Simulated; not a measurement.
Consider the formal exchange of groups at the Si–Cl bond: `C[SiH](Cl)I` + `CCCOCF` → `C[SiH](C)I` + `FCOCCCl`.

Program: an electronic-structure code. Geometries: PBE0-D4/def2-TZVP. ΔE: electronic, gas phase. CCSD(T)/CBS adds triple-zeta CCSD(T) − MP2 to the extrapolated MP2 energy (def2 sets, frozen cores). DFT in def2-TZVPP. def2 core potentials past Kr. For I outer-core shells are correlated without core-valence functions, which leaves a few kJ/mol of doubt a bond. Each species was taken in one conformer, which may not be the lowest.

| level | ΔE (kJ/mol) |
| --- | --- |
| PBE0-D4 | 109.6 |
| PBE | 106.7 |
| MP2/def2-TZVPP | 113.5 |
| SCS-MP2/def2-TZVPP | 111.8 |
| CCSD/def2-TZVPP | 110.5 |
| SCS-MP2/def2-QZVPP | 112.9 |
| HF/CBS(def2) | 113.3 |
| CCSD/CBS(def2) | 112.3 |

(1) What does CCSD(T)/CBS give? (An estimate is asked.)

Largest T1 diagnostic among the species: 0.011.

Answers

(1) The program gave: +111.5 kJ/mol. The listed levels differ from it by -1.9, -4.8, 2.0, 0.3, -1.0, 1.4, 1.8, 0.8 kJ/mol.

CCSD(T)/CBS has its own doubt, a few kJ/mol and more with outer-core shells, so smaller differences from it don't rank the levels.

Wall times of runs on species here: CCSD(T)/def2-TZVPP single point (4 runs), 7.5 s to 3.8 min each. They ran on 2 to 4 threads of various AMD EPYC and Arm Neoverse processors, plus one NVIDIA H100 GPU for one of the runs. Shared hosts and GPUs; development build.
